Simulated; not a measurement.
Calculated with an electronic-structure code (gas phase, PBE0-D4/def2-TZVP geometries, no zero-point term in ΔE). CCSD(T)/CBS is the MP2 limit (def2-TZVPP, def2-QZVPP) plus CCSD(T) − MP2 in def2-TZVPP, frozen cores. This one scheme is used for every species. Functionals use def2-TZVPP. Each species was taken in one conformer, which may not be the lowest.

Reaction (cleavage of the B–Si bond): `CB[Si](F)(F)F` + PH₃ → `CBP` + `F[SiH](F)F`

CCSD(T)/CBS gives -0.53 eV.

Another level gave -0.54 eV. Which?
A. BLYP-D4/def2-TZVPP
B. MP2/def2-TZVPP
C. r2SCANh/def2-TZVPP
D. CCSD/def2-TZVPP

C. r2SCANh -0.54, CCSD/def2-TZVPP -0.49, BLYP-D4 -0.45, MP2/def2-TZVPP -0.59 eV.

Largest T1 diagnostic among the species: 0.015.

Leaving LDA and LC-ωPBE aside and taking each functional with its dispersion term where it has one, the values, not all of them listed here, spread over 0.10 eV, from PBE-QIDH to BLYP-D4. LDA lies −0.04 eV from PBE without D4. At CCSD(T), def2-SVP lies +0.06 eV from the extrapolated value and def2-TZVPP +0.02 eV.

CCSD(T)/CBS has its own doubt, a few kJ/mol and more with outer-core shells, so smaller differences from it don't rank the levels.

Wall times of runs on species here (4 to 10 atoms): CCSD(T)/def2-SVP single point (4 runs), 0.2 to 7 s each; PBE0-D4/def2-TZVP vibrational analysis (4 runs), 8.5 s to 2.2 min each. They ran on 2 to 4 threads of Intel Xeon Platinum 8375C (where recorded). Some hosts were shared with other jobs. The program was a development build.
